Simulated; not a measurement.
Species: CH₄GeOSi, SMILES `O=[CH][Ge][SiH3]` (charge 0, multiplicity 3).

Task: Give a relaxed geometry from the program with PBE0-D3(BJ)/def2-TZVP.

Result: This is not unique; one that fits is the end point of this relaxation (other conformers can exist; outside a Z-matrix the atoms follow the SMILES, hydrogens last).
Z-matrix (Å, degrees):
```
Ge
C 1 1.9966
O 2 1.1928 1 130.43
H 2 1.1204 3 121.73 1 -179.99
Si 1 2.4068 2 111.06 4 -0.11
H 5 1.4861 1 110.24 2 120.75
H 5 1.4862 6 108.89 1 -121.17
H 5 1.4899 6 109.30 7 -119.31
```
